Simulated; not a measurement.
Gd(CH2SiH3)3 (C3H15GdSi3). Total charge 0; octet. Geometry r2SCAN-D4/def2-SVP, basis def2-TZVP.

```
run  HOMO (eV)  LUMO (eV)
  A      -6.56      -1.57
  B      -5.63      -2.15
  C      -9.19       0.43
  D      -5.42      -3.37
  E      -6.71      -1.46
```

In the def2 sets Gd takes a core potential; there is no spin–orbit coupling. LC-ωPBE has ω = 0.4 bohr⁻¹.

HOMO and LUMO are taken over both spins.

The runs used LC-ωPBE, PBE, PBE0, r2SCAN, r2SCAN0. Estimate which is which.

A PBE0 (25 % exact exchange); B r2SCAN (0 % exact exchange); C LC-ωPBE (range-separated); D PBE (0 % exact exchange); E r2SCAN0 (25 % exact exchange). Exact exchange lowers occupied and raises empty levels; among semilocal functionals meta-GGAs tend to open the gap a little, and such runs are hard to tell apart. The gap grows from 2.05 eV (PBE) to 9.61 eV (LC-ωPBE).

Run times: 5 timed runs behind this (inputs of 22 atoms) took 7 to 20 s of wall time each (median 13 s), on 6 threads of Intel Xeon 6975P-C. The hosts were shared with other jobs. The program was a development build.
